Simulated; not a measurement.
Consider the redistribution: `C[SiH2]BO[SiH3]` + `[CH3][Al]([NH2])[OH]` → `NBO[SiH3]` + `C[SiH2][Al]([CH3])[OH]`.

Program: an electronic-structure code. Geometries: PBE0-D4/def2-TZVP. ΔE: electronic, gas phase. CCSD(T)/CBS adds triple-zeta CCSD(T) − MP2 to the extrapolated MP2 energy (def2 sets, frozen cores). DFT in def2-TZVPP. B3LYP here is the variant with VWN-RPA as its local correlation; programs differ in this. One conformer a species, not always the lowest.

`C[SiH2]BO[SiH3]`:

```xyz
14

C    -1.172   -1.474   -2.099
Si   -1.419   -0.314   -0.640
B     0.279   -0.088    0.452
O     0.584    1.105    1.008
Si    1.848    1.594    1.966
H    -0.449   -1.063   -2.807
H    -2.110   -1.639   -2.633
H    -0.798   -2.443   -1.761
H    -2.456   -0.896    0.268
H    -1.949    0.998   -1.115
H     1.034   -1.016    0.644
H     2.773    0.457    2.204
H     2.549    2.696    1.267
H     1.286    2.082    3.247
```

`[CH3][Al]([NH2])[OH]`:

Z-matrix (Å, degrees):
```
C
Al 1 1.941
H 1 1.094 2 111.0
H 1 1.094 2 110.9 3 -118.4
H 1 1.093 2 112.4 3 120.9
N 2 1.771 1 121.8 3 -125.2
O 2 1.701 1 118.1 3 54.9
H 6 1.007 2 123.8 1 0.2
H 6 1.006 2 126.3 1 -179.7
H 7 0.955 2 124.7 1 179.5
```

`NBO[SiH3]`:

Z-matrix (Å, degrees):
```
Si
O 1 1.641
H 1 1.487 2 110.8
H 1 1.485 2 108.9 3 120.6
H 1 1.485 2 108.9 3 -120.6
B 2 1.370 1 132.6 3 0.2
N 6 1.395 2 119.4 1 179.9
H 6 1.202 2 120.9 1 -0.1
H 7 1.003 6 122.6 2 -180.0
H 7 1.006 6 122.7 2 0.0
```

`C[SiH2][Al]([CH3])[OH]`:

```xyz
14

C    -0.625    1.962    1.129
Si    0.035    1.429   -0.555
Al    0.334   -1.005   -0.785
C     0.161   -2.284    0.672
O     0.727   -1.649   -2.313
H    -1.606    1.519    1.320
H     0.047    1.642    1.928
H    -0.726    3.048    1.184
H     1.340    2.121   -0.800
H    -0.884    1.939   -1.620
H     0.862   -2.057    1.482
H     0.349   -3.308    0.339
H    -0.841   -2.249    1.112
H     0.829   -1.108   -3.094
```

Problem. Is it downhill or uphill in electronic energy at CCSD(T)/CBS, and by how much? (An estimate is asked.)

Solution. The program gave: Downhill: ΔE = -57.3 kJ/mol.

Problem. What do these levels give: r2SCAN-D4, B3LYP-D4, ωB97X-V, ωB97M-V, PBE, PBE0, B3LYP, HF/def2-TZVPP, MP2/def2-TZVPP, MP2/def2-QZVPP, SCS-MP2/def2-QZVPP, MP2/CBS(def2)? (An estimate is asked.)

Solution. The program gave: r2SCAN-D4 -65.4, B3LYP-D4 -61.8, ωB97X-V -61.4, ωB97M-V -60.3, PBE -72.6, PBE0 -71.7, B3LYP -62.9, HF/def2-TZVPP -58.9, MP2/def2-TZVPP -57.9, MP2/def2-QZVPP -56.0, SCS-MP2/def2-QZVPP -54.1, MP2/CBS(def2) -55.4 kJ/mol.

Largest T1 diagnostic among the species: 0.013.

Wall-clock times of runs on species here (10 to 14 atoms): PBE0-D4/def2-TZVPP single point (4 runs), 1.8 to 4.5 s each on 2 to 4 threads; r2SCAN-D4/def2-TZVPP single point (4 runs), 2.5 to 6 s each on 2 to 4 threads; B97M-V/def2-TZVPP single point (3 runs), 6.5 to 11 s each on 2 to 4 threads; wB97M-V/def2-TZVPP single point (4 runs), 6 to 19 s each on 2 to 4 threads; PBE0-D4/def2-TZVP relaxation (4 runs), 21 to 90 s each on 2 to 4 threads; CCSD(T)/def2-TZVPP single point (4 runs), 4.6 s to 8.5 min each on 2 to 4 threads, plus one NVIDIA H100 GPU for one of the runs. They ran on various AMD EPYC and Intel Xeon processors (where recorded). Some hosts and some GPUs were shared with other jobs. The program was a development build.
